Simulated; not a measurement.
The thorium ion Th17+, configuration [Kr] 4d10 4f14 5s1.75 5p6 5d5 6p0.25 (fractional occupations, a model configuration). Method: Dirac Kohn-Sham, BLYP, spin-unpolarised, spherical densities, point nucleus; open shells are shared between the two j in proportion to 2j + 1; computed with a radial shooting solver on a logarithmic mesh with Libxc functionals.

X-ray form factor f0, the Fourier transform of the density (f0(0) = 73):

sin(theta)/lambda (1/angstrom)  f0 (electrons)
0.05                                    72.734
0.1                                     71.951
0.15                                    70.687
0.2                                     69.002
0.25                                    66.971
0.3                                     64.673
0.4                                     59.606
0.5                                     54.382
0.6                                     49.413
0.8                                     40.957
1                                       34.461
1.25                                    28.219
1.5                                     23.381
2                                       17.150

The calculation behind this needed 0.17 s of wall time on one thread (processor not recorded).
